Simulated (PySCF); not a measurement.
# Finite-field polarisability of O²⁺ (oxygen, charge +2)

[He] 2s2 2p2, high-spin 3P determinant. Calculation: PySCF 2.14, in ANO-RCC-VTZP (4s3p2d1f, 30 functions); the spin-free X2C one-electron Hamiltonian (Gaussian nucleus). Frozen: 1s2. Energy changes in a uniform field (μhartree):

```csv
axis,F (au),HF,MP2,CCSD,CCSD(T)
x,0.01,-95.728,-88.179,-87.603,-87.617
x,0.02,-382.890,-352.748,-350.422,-350.475
y,0.011,-105.338,-100.673,-99.035,-99.007
y,0.022,-421.326,-402.690,-396.133,-396.021
```

By symmetry the remaining axis equals y.

**Question.** Derive α along x at CCSD(T) from the two fields.

**Answer.** With ΔE = −αF²/2 − γF⁴/24, α = −(16 ΔE(F) − ΔE(2F))/(6F²) = 1.752 bohr³.

**Question.** And the mean polarisability at each level?

**Answer.** The components xx, yy, zz at CCSD(T) are 1.752, 1.636, 1.636, the third axis being equal by symmetry to one of the two computed. Means: HF 1.799, MP2 1.697, CCSD 1.675, CCSD(T) 1.675 bohr³.

The basis has no added diffuse functions, which lowers α.
